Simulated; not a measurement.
Reaction (ligand exchange at the Si–C bond): `[SiH3]SC[SiH2]Cl` + `S[SiH2]Cl` → `Cl[SiH2]S[SiH2]Cl` + `CS[SiH3]`

Gas-phase electronic energies from the program, PBE0-D4/def2-TZVP geometries. CBS: MP2 limit from def2 TZ/QZ plus the TZ coupled-cluster correction, frozen cores. Functionals use def2-TZVPP. B3LYP here is the variant with VWN-RPA as its local correlation; programs differ in this. Each species was taken in one conformer, which may not be the lowest.

```tsv
level	ΔE (kcal/mol)	difference from CCSD(T)/CBS
PBE-D4	-16.9	-0.3
r2SCAN-D4	-17.4	-0.8
PBE0-D4	-17.1	-0.5
B3LYP-D4	-16.5	0.1
ωB97X-V	-16.4	0.2
ωB97M-V	-16.3	0.3
B2PLYP	-16.6	0.0
PBE	-16.8	-0.2
r2SCAN	-17.4	-0.8
PBE0	-17.1	-0.5
B3LYP	-16.3	0.3
HF/def2-TZVPP	-16.9	-0.3
MP2/def2-TZVPP	-17.1	-0.5
SCS-MP2/def2-TZVPP	-16.6	0.0
CCSD/def2-TZVPP	-15.8	0.8
CCSD(T)/def2-TZVPP	-15.9	0.7
HF/def2-QZVPP	-16.9	-0.3
MP2/def2-QZVPP	-17.5	-0.9
SCS-MP2/def2-QZVPP	-17.0	-0.4
HF/CBS(def2)	-16.9	-0.3
MP2/CBS(def2)	-17.8	-1.2
CCSD/CBS(def2)	-16.4	0.2
CCSD(T)/CBS	-16.6	0
```

Largest T1 diagnostic among the species: 0.011.

CCSD(T)/CBS has its own doubt, a few kJ/mol and more with outer-core shells, so smaller differences from it don't rank the levels.

Wall times of runs on species here (6 to 12 atoms): PBE-D4/def2-TZVPP single point (4 runs), 1.1 to 5 s each; PBE0-D4/def2-TZVP vibrational analysis (2 runs), 39 to 44 s each. They ran on 2 to 4 threads of various AMD EPYC, Arm Neoverse and Intel Xeon processors (where recorded). Some hosts were shared with other jobs. The program was a development build.
